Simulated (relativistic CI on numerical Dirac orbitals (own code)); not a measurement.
Radial Dirac CI calculation of Sb L.

Command:

```sh
python run_levels.py task.json out
```

Input:

```
atom Sb  Z=51  charge=49  electrons=2
nucleus A=121  rms_radius_fm=4.6802
hamiltonian dirac-coulomb  breit=on  qed=on  c_scale=1
orbitals kli  potential=per-configuration
slater_scale 1
correlation none
mixing on
grid step=0.02 r_max=2.6
scf mixing=0.4 start=green max_iterations=150 tolerance=2e-08 node_fill=0.05
configurations
  1s2
end
```

Output:

```
SCF 1: 1s2
 iter      energy (Ha)   residual   last orbital (Ha)
    1     -2664.077448   8.62e-01  -1347.71388
    2     -2664.160027   5.17e-01  -1334.72218
    3     -2664.206157   1.21e-03  -1315.36023
    4     -2664.206159   2.69e-04  -1315.39175
    5     -2664.206159   2.28e-07  -1315.40051
    6     -2664.206159   6.77e-08  -1315.40051
    7     -2664.206159   1.59e-11  -1315.40051
orbital energies (Ha): 1s -1315.4005
configuration averages (Ha): Dirac-Coulomb, Breit, QED
  1s2                          -2664.206159    1.810021    2.631301
levels: no., configuration, term, J, E (cm-1), weight
   1 1s2                    1S   0                0.0  1.00
lowest total energy -2659.764837 Ha
end: converged
```

Against the reference input this run has: grid step 0.02. The reference run ends at -2659.764886 Ha with Breit and QED terms.
